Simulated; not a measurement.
Program: an electronic-structure code.

The input (input.yaml):

```yaml
crystal:
  periodic: [false, false, false]
  atoms:
    - { symbol: Sn, position_ang: [0.003102, 0.0, -0.227912] }
    - { symbol: Cl, position_ang: [0.022167, 0.0, 2.15101] }
    - { symbol: H, position_ang: [1.652887, 0.0, -0.727182] }
    - { symbol: H, position_ang: [-0.827648, 1.432156, -0.707493] }
    - { symbol: H, position_ang: [-0.827648, -1.432156, -0.707492] }
    - { symbol: H, position_ang: [-0.021058, 0.0, 5.470869] }
magnetization:
  spin_polarized: true
  initial_magnetization: 2
basis:
  gaussian: { orbitals: def2-SVP }
hamiltonian:
  xc: pbe
neb:
  order_check: false
  images: 7
  f_tol: 0.05
  max_iterations: 8
  final_atoms:
    - { symbol: Sn, position_ang: [-0.00023577, -5.0e-08, -0.30617188] }
    - { symbol: Cl, position_ang: [0.00472649, 1.1e-07, 3.47604805] }
    - { symbol: H, position_ang: [1.6383944, -7.0e-08, -0.899137] }
    - { symbol: H, position_ang: [-0.82015813, 1.41936493, -0.89758668] }
    - { symbol: H, position_ang: [-0.82015812, -1.41936507, -0.89758657] }
    - { symbol: H, position_ang: [-0.00076687, 1.6e-07, 4.77623409] }
  initial_path:
    images:
      - { positions_ang: [[0.003102, 0.0, -0.227912], [0.022167, 0.0, 2.15101], [1.652887, 0.0, -0.727182], [-0.827648, 1.432156, -0.707493], [-0.827648, -1.432156, -0.707492], [-0.021058, 0.0, 5.470869]] }
      - { positions_ang: [[0.00230655, -1.0e-08, -0.17093399], [0.01666617, 2.0e-08, 2.2782575], [1.64983205, -2.0e-08, -0.69027404], [-0.8256442, 1.42906698, -0.67545101], [-0.8256442, -1.42906702, -0.67545022], [-0.01571437, 4.0e-08, 5.18565175]] }
      - { positions_ang: [[0.00151111, -2.0e-08, -0.11395598], [0.01116534, 4.0e-08, 2.40550501], [1.64677709, -3.0e-08, -0.65336607], [-0.8236404, 1.42597797, -0.64340901], [-0.8236404, -1.42597803, -0.64340845], [-0.01037073, 8.0e-08, 4.90043451]] }
      - { positions_ang: [[0.00071566, -3.0e-08, -0.05697798], [0.00566451, 6.0e-08, 2.53275251], [1.64372214, -5.0e-08, -0.61645811], [-0.82163661, 1.42288895, -0.61136702], [-0.82163661, -1.42288905, -0.61136667], [-0.0050271, 1.2e-07, 4.61521726]] }
      - { positions_ang: [[-7.978e-05, -4.0e-08, 3.0e-08], [0.00016368, 8.0e-08, 2.66000002], [1.64066718, -7.0e-08, -0.57955014], [-0.81963281, 1.41979993, -0.57932503], [-0.81963281, -1.41980007, -0.57932489], [0.00031653, 1.6e-07, 4.33000001]] }
      - { positions_ang: [[-0.00011878, -4.0e-08, -0.07654295], [0.00130438, 9.0e-08, 2.86401203], [1.64009899, -7.0e-08, -0.65944686], [-0.81976414, 1.41969118, -0.65889044], [-0.81976414, -1.41969132, -0.65889031], [4.568e-05, 1.6e-07, 4.44155853]] }
      - { positions_ang: [[-0.00015778, -4.0e-08, -0.15308592], [0.00244509, 9.0e-08, 3.06802403], [1.63953079, -7.0e-08, -0.73934357], [-0.81989547, 1.41958243, -0.73845585], [-0.81989547, -1.41958257, -0.73845573], [-0.00022517, 1.6e-07, 4.55311705]] }
      - { positions_ang: [[-0.00019678, -5.0e-08, -0.2296289], [0.00358579, 1.0e-07, 3.27203604], [1.6389626, -7.0e-08, -0.81924029], [-0.8200268, 1.41947368, -0.81802127], [-0.8200268, -1.41947382, -0.81802115], [-0.00049602, 1.6e-07, 4.66467557]] }
      - { positions_ang: [[-0.00023577, -5.0e-08, -0.30617188], [0.00472649, 1.1e-07, 3.47604805], [1.6383944, -7.0e-08, -0.899137], [-0.82015813, 1.41936493, -0.89758668], [-0.82015812, -1.41936507, -0.89758657], [-0.00076687, 1.6e-07, 4.77623409]] }
```

Command:

```bash
$ dft run input.yaml --threads 1 --pin off --max-ram 2048MiB --backend cpu --events-out ev --progress --plain --runs-dir out
```

Task: Does this input run?

Result: The program refused the input.

```
Error: a molecule whose nuclei and cores have a total charge of 43 cannot have a net charge of 0 together with 2 unpaired electrons
```

Run time: a run of the PBE/def2-SVP path search behind this (6 atoms in its input) lasted 0.03 s of wall time on one thread of Arm Neoverse V2. The host was shared, and the program was a development build.
